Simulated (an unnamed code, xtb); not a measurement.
Molecule: CoCl2, net charge 0, quartet state. The spin state was set by rule; other spins were not relaxed. SMILES: [Cl][Co][Cl]

Atoms: Co1, Cl2, Cl3. Bonds: Co1-Cl2, Co1-Cl3.

Optimised bond lengths (Å) and angles (degrees) at several levels: GFN2-xTB with xtb; HF/def2-TZVP with the unnamed code; SVWN5/def2-TZVP with the unnamed code; B3LYP-D3(BJ)/def2-TZVP with the unnamed code; PBE0/def2-TZVP with the unnamed code.

```csv
coordinate,GFN2-xTB,HF/def2-TZVP,SVWN5/def2-TZVP,B3LYP-D3(BJ)/def2-TZVP,PBE0/def2-TZVP
Co1-Cl2,1.947,2.196,2.030,2.099,2.090
Cl2-Co1-Cl3,180.0,180.0,180.0,180.0,180.0
```
